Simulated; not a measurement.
Consider the redistribution: `CC[Si]O` + `C[NH][AlH2]` → `O[SiH]` + `CC[N](C)[AlH2]`.

Gas-phase electronic energies from the program, PBE0-D4/def2-TZVP geometries. CBS: MP2 limit from def2 TZ/QZ plus the TZ coupled-cluster correction, frozen cores. This one scheme is used for every species. DFT in def2-TZVPP. Each species was taken in one conformer, which may not be the lowest.

`CC[Si]O`:

Cartesian coordinates in Å:
```
C 0.334 -0.169 0.926
C -0.903 -0.121 0.041
Si -0.720 0.311 -1.815
O 0.910 0.555 -1.960
H 0.849 0.797 0.953
H 0.095 -0.425 1.961
H 1.052 -0.918 0.576
H -1.440 -1.082 0.064
H -1.639 0.597 0.433
H 1.462 0.454 -1.177
```

`C[NH][AlH2]`:

Cartesian coordinates in Å:
```
C -0.698 0.352 -1.010
N 0.493 0.031 -0.254
Al 0.625 -0.467 1.436
H -0.840 -0.315 -1.869
H -0.688 1.382 -1.387
H -1.580 0.249 -0.373
H 1.329 0.118 -0.814
H 2.076 -0.758 2.002
H -0.718 -0.591 2.268
```

`O[SiH]`:

```xyz
4

O     0.283    0.401   -0.602
Si   -0.587   -0.231    0.659
H    -0.135    1.154   -1.030
H     0.438   -1.325    0.973
```

`CC[N](C)[AlH2]`:

Z-matrix (Å, degrees):
```
C
C 1 1.512
H 1 1.093 2 111.6
H 1 1.092 2 110.0 3 -119.7
H 1 1.093 2 111.6 3 120.6
N 2 1.446 1 114.3 3 -60.3
H 2 1.102 1 109.1 3 177.1
H 2 1.102 1 109.1 3 62.3
Al 6 1.778 2 129.2 1 0.1
C 6 1.447 2 111.1 1 -179.9
H 9 1.585 6 114.7 2 180.0
H 9 1.582 6 122.1 2 -0.0
H 10 1.099 6 111.5 2 -59.9
H 10 1.099 6 111.5 2 59.8
H 10 1.092 6 110.8 2 180.0
```

```json
{"level": "r2SCANh-D4", "ΔE (kJ/mol)": "66.8"}
{"level": "BHLYP", "ΔE (kJ/mol)": "65.9"}
```

Problem. What does CCSD(T)/CBS give? (An estimate is asked.)

Solution. Computed: +63.3 kJ/mol. The listed levels differ from it by 3.5, 2.6 kJ/mol.

Problem. What do rigid-rotor, harmonic-oscillator terms from PBE0-D4/def2-TZVP frequencies (298.15 K, 1 bar) make of the CCSD(T)/CBS value? (An estimate is asked.)

Solution. The calculation gave: ΔZPE = -3.0 kJ/mol, ΔH = +59.2 kJ/mol, ΔS = -20 J/(mol·K), ΔG = +65.0 kJ/mol.

Largest T1 diagnostic among the species: 0.016.

At CCSD(T), def2-SVP lies −19.0 kJ/mol from the extrapolated value and def2-TZVPP −4.0 kJ/mol. The D4 term adds −4.1 kJ/mol with B3LYP and −2.5 kJ/mol with PBE0; it sums over pairs of atoms, weighted by their polarisabilities, and B3LYP, whose exchange is more repulsive, gets the larger term. Leaving LDA and LC-ωPBE aside and taking each functional with its dispersion term where it has one, the values, not all of them listed here, spread over 5.5 kJ/mol, from ωB97X-V to r2SCANh-D4. LDA lies −8.0 kJ/mol from PBE without D4.

B3LYP here is the variant with VWN-RPA as its local correlation; programs differ in this.

CCSD(T)/CBS has its own doubt, a few kJ/mol and more with outer-core shells, so smaller differences from it don't rank the levels.

Wall times of runs on species here (4 to 15 atoms): LC-wPBE/def2-TZVPP single point (2 runs), 0.4 to 1.7 s each on 4 threads; CCSD(T)/def2-SVP single point (4 runs), 0.2 to 6 s each on 2 to 4 threads; r2SCANh-D4/def2-TZVPP single point (4 runs), 0.75 to 4.3 s each on 2 to 4 threads; wB97X-V/def2-TZVPP single point (4 runs), 0.95 to 6.5 s each on 2 to 4 threads; CCSD(T)/def2-TZVPP single point (4 runs), 1 s to 8.3 min each on 2 to 4 threads; PBE0-D4/def2-TZVP vibrational analysis (4 runs), 6 s to 3 min each on 2 to 4 threads. The processor was Arm Neoverse V2 (where recorded). Some hosts were shared, and the program was a development build.
